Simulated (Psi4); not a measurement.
Psi4 was given this input:
```
memory 2 GB

molecule {
0 1
C     0.00305246    0.00262455    0.66926011
C    -0.00305246   -0.00262455   -0.66926011
Cl    0.00298418    1.45814059    1.57060993
Cl    0.01139454   -1.44577756    1.58195950
Cl   -0.00298418   -1.45814059   -1.57060993
Cl   -0.01139454    1.44577756   -1.58195950
}

set {
  basis aug-cc-pvdz
}

energy('scf')
print_variables()
```

### Question
Give the total energy at the level HF/aug-cc-pVDZ run with Psi4.

### Answer
-1913.7046 Eh

### Question
Estimate the nuclear repulsion energy that HF/aug-cc-pVDZ returns for this input.

### Answer
494.7880 Eh

### Question
Predict the number of basis functions from HF/aug-cc-pVDZ.

### Answer
154

### Question
What dipole moment does HF/aug-cc-pVDZ give?

### Answer
0.00 D
